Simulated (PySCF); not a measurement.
Order these species by their calculated properties.

Species are written as SMILES; each is one conformer at its optimised geometry, gas phase, non-relativistic unless stated; the electronic structure was computed with PySCF and density fitting.

The conformers computed, where there is a choice (atom-mapped SMILES and torsion angles):
- `[F:1][C:2]([F:3])([SiH2:4][SiH2:5][SiH3:6])[C:7]([Cl:8])([Cl:9])[Cl:10]`: F1–C2–Si4–Si5 -83°, C2–Si4–Si5–Si6 44°, F1–C2–C7–Cl8 -71°
- `[CH3:1]/[C:2]([SiH3:3])=[C:4](/[CH3:5])[SiH2:6][O:7][CH:8]=[O:9]`: C2–C4–Si6–O7 163°, C4–Si6–O7–C8 77°, Si6–O7–C8–O9 0°
- `[CH2:1]=[CH:2][C@@:3]([CH:4]=[O:5])([CH2:6][SiH3:7])[O:8][SiH3:9]`: C1–C2–C3–C4 120°, C2–C3–C4–O5 -110°, C2–C3–C6–Si7 169°, C2–C3–O8–Si9 96°
- `[O:1]=[C:2](/[CH:3]=[CH:4]/[O:5][SiH3:6])[CH2:7][CH2:8][SiH3:9]`: O1–C2–C3–C4 1°, C3–C4–O5–Si6 170°, O1–C2–C7–C8 -20°, C2–C7–C8–Si9 44°
- `[CH3:1][CH2:2][Si@H:3]1[SiH2:4][O:5][CH:6]=[C:7]1[O:8][CH3:9]`: C1–C2–Si3–Si4 84°, C6–C7–O8–C9 -1°

The conformers of `CC[C@H]1[SiH2]OCC(=O)[SiH2]1` and `CC[C@@H]1CO[SiH2]C(=O)[SiH2]1` aren't listed.

(1) Rank by HOMO–LUMO gap, highest first (PBE0/pcSseg-1 at GFN2-xTB geometries).
A. `[C@H]1([C@@H](C1)F)[SiH3]`
B. `C(=O)(CC[SiH3])/C=C/O[SiH3]`
C. `CC[C@H]1[SiH2]OCC(=O)[SiH2]1`
D. `C/C([SiH3])=C(/C)[SiH2]OC=O`
E. `FC(F)([SiH2][SiH2][SiH3])C(Cl)(Cl)Cl`
F. `C=C[C@@](C=O)(C[SiH3])O[SiH3]`

(2) Rank by HOMO energy, lowest first (PBE0/pcSseg-1 at GFN2-xTB geometries).
A. `ClC(C(F)([SiH2][SiH2][SiH3])F)(Cl)Cl`
B. `C/C([SiH3])=C(/C)[SiH2]OC=O`
C. `CC[C@@H]1CO[SiH2]C(=O)[SiH2]1`
D. `[SiH3][C@@H]1[C@H](F)C1`
E. `C=C[C@@](C=O)(C[SiH3])O[SiH3]`
F. `O(C)C1=CO[SiH2][Si@@H]1CC`
G. `CC[C@H]1[SiH2]OCC(=O)[SiH2]1`

(3) By how much do the two ends of that ranking differ?

(4) Rank by dipole moment, lowest first (PBE0/pcSseg-1 at GFN2-xTB geometries).
A. `C(C(Cl)(Cl)Cl)([SiH2][SiH2][SiH3])(F)F`
B. `O=C(/C=C/O[SiH3])CC[SiH3]`
C. `O1[SiH2][Si@H](CC)C(=C1)OC`
D. `C=C[C@@](C=O)(C[SiH3])O[SiH3]`
E. `F[C@@H]1C[C@@H]1[SiH3]`

(5) Give the two extremes of that set in atomic units.

(6) Rank by smallest rotational constant, highest first (GFN2-xTB).
A. `O=C(/C=C/O[SiH3])CC[SiH3]`
B. `CC[Si@H]1[SiH2]OC=C1OC`
C. `C/C([SiH3])=C(/C)[SiH2]OC=O`
D. `C=C[C@@](C=O)(C[SiH3])O[SiH3]`
E. `F[C@@H]1C[C@@H]1[SiH3]`

Answers

(1) A (9.07 eV), E (7.66 eV), D (6.64 eV), F (6.09 eV), B (5.75 eV), C (5.38 eV).

(2) A (-8.67 eV), D (-8.13 eV), E (-7.59 eV), B (-7.39 eV), G (-6.74 eV), C (-6.14 eV), F (-5.91 eV).

(3) By 2.76 eV, between `CC[Si@H]1[SiH2]OC=C1OC` and `FC(F)([SiH2][SiH2][SiH3])C(Cl)(Cl)Cl`.

(4) C (0.98 D), E (1.79 D), A (2.06 D), D (2.96 D), B (4.88 D).

(5) `CC[Si@H]1[SiH2]OC=C1OC`: 0.39 au; `O=C(/C=C/O[SiH3])CC[SiH3]`: 1.92 au.

(6) E (2.314 GHz), D (0.821 GHz), B (0.592 GHz), C (0.502 GHz), A (0.340 GHz).

Time and hardware: 8 timed runs behind this (PBE0/pcSseg-1 NMR shielding; inputs of 12 to 21 atoms) needed 19 s to 2.4 min of wall time each (median 76 s), on one thread of various Arm Neoverse processors. The hosts were shared with other jobs, which can slow a run.
